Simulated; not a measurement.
```xyz
9

Ga    0.036   -1.607   -0.880
N    -0.195   -0.026    0.025
B    -0.922    0.921    0.688
C     0.587    1.153    0.506
H    -1.252   -2.464   -1.084
H     1.485   -1.941   -1.354
H    -2.016    1.188    1.057
H     0.978    1.815   -0.265
H     1.299    0.961    1.307
```

Total charge 0; spin multiplicity 1.

Task: List the PBE0/def2-TZVPP orbital energies in eV. (An estimate is asked.)

Result: Computed: Occupied: -10147.26, -1253.12, -1109.32, -1109.19, -1109.19, -391.27, -278.37, -184.45, -151.41, -104.44, -104.14, -104.12, -25.27, -23.51, -23.41, -23.36, -23.25, -23.23, -17.26, -14.40, -12.37, -12.31, -11.04, -9.93, -8.60, -7.73, -7.54. Lowest empty: -1.59, 0.34, 0.83, 1.30, 1.54, 2.38, 2.55, 3.09.
